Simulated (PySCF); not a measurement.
In(H)2(F)(OH2) (FH4InO), SMILES O.[F][InH2] (of its parts, which are bonded in the computed structure), neutral, multiplicity 1.

Geometry optimised at B3LYP-D3(BJ)/def2-SVP. The def2 effective core potentials stand for the cores of In; spin–orbit coupling is left out.

Method: PySCF with TDA-PBE0/def2-SVPD.

Vertical excitations. Gas-phase values at a fixed geometry.

| state | energy (eV) | λ (nm) | f | main pairs |
|---|---|---|---|---|
| S1 | 6.26 | 198 | 0.002 | HOMO→LUMO 99 % |
| S2 | 7.17 | 173 | 0.001 | HOMO→LUMO+1 66 %, HOMO→LUMO+2 24 % |
| S3 | 7.52 | 165 | 0.007 | HOMO−1→LUMO 49 %, HOMO−2→LUMO 46 % |
| S4 | 7.70 | 161 | 0.097 | HOMO−2→LUMO 52 %, HOMO−1→LUMO 40 % |
| S5 | 7.75 | 160 | 0.232 | HOMO→LUMO+3 47 %, HOMO→LUMO+2 37 %, HOMO−3→LUMO 10 % |
| S6 | 7.85 | 158 | 0.016 | HOMO−3→LUMO 80 % |
| S7 | 8.07 | 154 | 0.115 | HOMO−1→LUMO+1 73 %, HOMO−2→LUMO+1 13 % |
| S8 | 8.23 | 151 | 0.277 | HOMO→LUMO+3 27 %, HOMO−3→LUMO+1 22 %, HOMO→LUMO+2 21 %, HOMO→LUMO+1 15 % |
| S9 | 8.40 | 148 | 0.114 | HOMO−4→LUMO 43 %, HOMO−2→LUMO+1 25 %, HOMO−1→LUMO+1 7 % |
| S10 | 8.50 | 146 | 0.081 | HOMO−3→LUMO+1 57 % |
| T1 | 5.78 | 215 | 0 | HOMO→LUMO 74 %, HOMO→LUMO+1 17 % |
| T2 | 5.96 | 208 | 0 | HOMO→LUMO+2 38 %, HOMO→LUMO+1 33 %, HOMO→LUMO 22 % |
| T3 | 6.84 | 181 | 0 | HOMO→LUMO+1 39 %, HOMO→LUMO+2 39 %, HOMO→LUMO+3 15 % |
| T4 | 6.95 | 178 | 0 | HOMO−1→LUMO 53 %, HOMO−2→LUMO 33 % |
Triplets are in the Tamm–Dancoff approximation.
